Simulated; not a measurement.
Gas-phase electronic energies from the program, PBE0-D4/def2-TZVP geometries. CBS: MP2 limit from def2 TZ/QZ plus the TZ coupled-cluster correction, frozen cores. DFT in def2-TZVPP. B3LYP here is the variant with VWN-RPA as its local correlation; programs differ in this. def2 core potentials past Kr. For Br, In outer-core shells are correlated without core-valence functions, which leaves a few kJ/mol of doubt a bond. Scalar relativity is left out up to krypton. Each species was taken in one conformer, which may not be the lowest.

Consider the redistribution: `[F][In]([Br])[Br]` + `CB(O)[SiH2][SiH3]` → `[CH3][In]([Br])[Br]` + `OB(F)[SiH2][SiH3]`.

```json
{"level": "PBE-D4", "ΔE (kcal/mol)": "-20.7", "difference from CCSD(T)/CBS": "1.6"}
{"level": "r2SCAN-D4", "ΔE (kcal/mol)": "-21.6", "difference from CCSD(T)/CBS": "0.7"}
{"level": "PBE0-D4", "ΔE (kcal/mol)": "-22.2", "difference from CCSD(T)/CBS": "0.1"}
{"level": "B3LYP-D4", "ΔE (kcal/mol)": "-22.2", "difference from CCSD(T)/CBS": "0.1"}
{"level": "ωB97X-V", "ΔE (kcal/mol)": "-21.4", "difference from CCSD(T)/CBS": "0.9"}
{"level": "ωB97M-V", "ΔE (kcal/mol)": "-22.6", "difference from CCSD(T)/CBS": "-0.3"}
{"level": "B2PLYP", "ΔE (kcal/mol)": "-23.2", "difference from CCSD(T)/CBS": "-0.9"}
{"level": "PBE", "ΔE (kcal/mol)": "-21.1", "difference from CCSD(T)/CBS": "1.2"}
{"level": "r2SCAN", "ΔE (kcal/mol)": "-21.8", "difference from CCSD(T)/CBS": "0.5"}
{"level": "PBE0", "ΔE (kcal/mol)": "-22.6", "difference from CCSD(T)/CBS": "-0.3"}
{"level": "B3LYP", "ΔE (kcal/mol)": "-22.9", "difference from CCSD(T)/CBS": "-0.6"}
{"level": "HF/def2-TZVPP", "ΔE (kcal/mol)": "-24.3", "difference from CCSD(T)/CBS": "-2.0"}
{"level": "MP2/def2-TZVPP", "ΔE (kcal/mol)": "-25.0", "difference from CCSD(T)/CBS": "-2.7"}
{"level": "SCS-MP2/def2-TZVPP", "ΔE (kcal/mol)": "-24.2", "difference from CCSD(T)/CBS": "-1.9"}
{"level": "CCSD/def2-TZVPP", "ΔE (kcal/mol)": "-24.4", "difference from CCSD(T)/CBS": "-2.1"}
{"level": "CCSD(T)/def2-TZVPP", "ΔE (kcal/mol)": "-24.0", "difference from CCSD(T)/CBS": "-1.7"}
{"level": "HF/def2-QZVPP", "ΔE (kcal/mol)": "-23.7", "difference from CCSD(T)/CBS": "-1.4"}
{"level": "MP2/def2-QZVPP", "ΔE (kcal/mol)": "-23.8", "difference from CCSD(T)/CBS": "-1.5"}
{"level": "SCS-MP2/def2-QZVPP", "ΔE (kcal/mol)": "-23.0", "difference from CCSD(T)/CBS": "-0.7"}
{"level": "HF/CBS(def2)", "ΔE (kcal/mol)": "-23.6", "difference from CCSD(T)/CBS": "-1.3"}
{"level": "MP2/CBS(def2)", "ΔE (kcal/mol)": "-23.3", "difference from CCSD(T)/CBS": "-1.0"}
{"level": "CCSD/CBS(def2)", "ΔE (kcal/mol)": "-22.6", "difference from CCSD(T)/CBS": "-0.3"}
{"level": "CCSD(T)/CBS", "ΔE (kcal/mol)": "-22.3", "difference from CCSD(T)/CBS": "0"}
```

Largest T1 diagnostic among the species: 0.014.

From PBE to PBE0 (25 % exact exchange), in def2-TZVPP and without D4, ΔE moves by −1.4 kcal/mol.

CCSD(T)/CBS has its own doubt, a few kJ/mol and more with outer-core shells, so smaller differences from it don't rank the levels.

Wall-clock times of runs on species here (4 to 14 atoms): PBE-D4/def2-TZVPP single point (4 runs), 1.2 to 2.4 s each; r2SCAN-D4/def2-TZVPP single point (4 runs), 2 to 4.2 s each; B97M-V/def2-TZVPP single point (2 runs), 3.9 to 7 s each; wB97M-V/def2-TZVPP single point (4 runs), 5 to 10 s each; PBE0-D4/def2-TZVP relaxation (4 runs), 12 to 89 s each; CCSD(T)/def2-TZVPP single point (4 runs), 34 s to 7.2 min each. They ran on 4 threads of various AMD EPYC, Arm Neoverse and Intel Xeon processors. The hosts were shared with other jobs. The program was a development build.
